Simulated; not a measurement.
`C[SiH](O)[Si](O)(O)O` → `C[Si](O)(O)O` + `O[SiH]`  (silylene formation by 1,1-elimination)

Program: an electronic-structure code. Geometries: PBE0-D4/def2-TZVP. ΔE: electronic, gas phase. CCSD(T)/CBS is the MP2 limit (def2-TZVPP, def2-QZVPP) plus CCSD(T) − MP2 in def2-TZVPP, frozen cores. This one scheme is used for every species. Functionals use def2-TZVPP. B3LYP here is the variant with VWN-RPA as its local correlation; programs differ in this. Each species was taken in one conformer, which may not be the lowest.

`C[SiH](O)[Si](O)(O)O`:

Z-matrix (Å, degrees):
```
C
Si 1 1.861
H 1 1.093 2 110.5
H 1 1.092 2 110.9 3 120.3
H 1 1.093 2 110.4 3 -119.5
O 2 1.656 1 108.8 3 175.2
Si 2 2.349 1 113.8 3 -65.5
H 2 1.498 1 108.4 3 55.4
H 6 0.960 2 114.5 1 144.3
O 7 1.646 2 101.1 1 -142.5
O 7 1.642 2 116.4 1 -26.2
O 7 1.649 2 114.4 1 94.8
H 10 0.960 7 117.9 2 166.7
H 11 0.959 7 116.0 2 104.2
H 12 0.958 7 117.3 2 44.7
```

`C[Si](O)(O)O`:

```xyz
11

C    -0.974   -0.068    1.114
Si    0.261    0.105   -0.248
O    -0.039    1.385   -1.227
O     0.251   -1.184   -1.273
O     1.706    0.316    0.490
H    -1.973   -0.250    0.713
H    -0.715   -0.895    1.779
H    -1.007    0.844    1.714
H    -0.375    1.177   -2.099
H     0.433   -2.049   -0.905
H     2.432    0.619   -0.057
```

`O[SiH]`:

```xyz
4

O     0.168   -0.191   -0.734
Si   -0.204   -0.128    0.880
H     0.242   -1.082   -1.086
H    -0.205    1.402    0.941
```

```
             level  ΔE (kJ/mol)  difference from CCSD(T)/CBS
            PBE-D4        174.4                         11.7
         r2SCAN-D4        182.0                         19.3
           PBE0-D4        181.5                         18.8
          B3LYP-D4        161.8                         -0.9
           ωB97X-V        174.4                         11.7
           ωB97M-V        153.4                         -9.3
            B2PLYP        153.4                         -9.3
               PBE        163.3                          0.6
            r2SCAN        178.6                         15.9
              PBE0        171.4                          8.7
             B3LYP        144.3                        -18.4
     HF/def2-TZVPP        141.7                        -21.0
    MP2/def2-TZVPP        167.7                          5.0
SCS-MP2/def2-TZVPP        157.2                         -5.5
   CCSD/def2-TZVPP        152.2                        -10.5
CCSD(T)/def2-TZVPP        155.7                         -7.0
     HF/def2-QZVPP        141.2                        -21.5
    MP2/def2-QZVPP        171.5                          8.8
SCS-MP2/def2-QZVPP        161.4                         -1.3
      HF/CBS(def2)        141.1                        -21.6
     MP2/CBS(def2)        174.7                         12.0
    CCSD/CBS(def2)        159.2                         -3.5
       CCSD(T)/CBS        162.7                            0
```

Largest T1 diagnostic among the species: 0.016.

The D4 term adds +17.5 kJ/mol with B3LYP and +10.0 kJ/mol with PBE0; it sums over pairs of atoms, weighted by their polarisabilities, and B3LYP, whose exchange is more repulsive, gets the larger term. In def2-TZVPP, CCSD(T) changes the Hartree–Fock value by +13.9 kJ/mol (the triples alone add +3.5 kJ/mol) and MP2 changes it by +26.0 kJ/mol.

CCSD(T)/CBS has its own doubt, a few kJ/mol and more with outer-core shells, so smaller differences from it don't rank the levels.

Wall times of runs on species here (4 to 15 atoms): PBE-D4/def2-TZVPP single point (3 runs), 0.4 to 7.5 s each on 2 to 4 threads, plus one NVIDIA H100 GPU for one of the runs; r2SCAN-D4/def2-TZVPP single point (3 runs), 0.8 to 11 s each on 2 to 4 threads, plus one NVIDIA H100 GPU for one of the runs; B97M-V/def2-TZVPP single point (2 runs), 1.1 to 3.5 s each on 4 threads; CCSD(T)/def2-QZVPP single point, 8.5 s on 4 threads; CCSD(T)/def2-TZVPP single point (3 runs), 1 to 60 s each on 2 to 4 threads, plus one NVIDIA H100 GPU for one of the runs; PBE0-D4/def2-TZVP vibrational analysis (2 runs), 6 to 68 s each on 4 threads. They ran on AMD EPYC 7R13 or Arm Neoverse V2 (where recorded). Some hosts and some GPUs were shared with other jobs. The program was a development build.
